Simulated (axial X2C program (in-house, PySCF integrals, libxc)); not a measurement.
## Which molecule has these constants?

All values come from calculations with an axial X2C code built on PySCF integrals, spin-free (one-electron X2C) or two-component (2c: spin–orbit coupling with atomic mean-field Coulomb and Gaunt terms, which also bring small scalar terms), in Dyall basis sets with cores contracted in-house; open shells are unrestricted.

A two-component PBE0 calculation in a Dyall 3-zeta basis gave Re = 2.463 Å, ωe = 354.4 cm⁻¹, De = 3.82 eV, Ω = 0.

Problem. Which molecule is it?
A. CaF⁺
B. CaI⁺
C. CaBr⁺
D. CaAt⁺
E. CaCl⁺

Solution. C. The others have CaI⁺ 2.685 Å and 298.3 cm⁻¹ (Ω = 0); CaAt⁺ 2.791 Å and 256.7 cm⁻¹ (Ω = 0); CaF⁺ 1.859 Å and 700.1 cm⁻¹ (Ω = 0); CaCl⁺ 2.314 Å and 455.5 cm⁻¹ (Ω = 0).

Each entry is the lowest single determinant of a limited PBE0 search at one distance. De goes to single-determinant-based atoms at the same level (for ions the charge split of lowest energy) and is withheld (n/a) where an atom does not fit its ground term or J level. Main or longest-lived isotopes. Some light 2c atoms are not at their ground J level, so De misses part of their lowering (0.04 eV or less). The functionals have no current term, which raises determinants with orbital currents.

Cost: 5 timed runs behind this (inputs of 2 atoms) needed 2.1 to 15 s of wall time each (median 5.6 s), on one thread of various Arm Neoverse processors (where recorded). Some hosts were shared with other jobs.
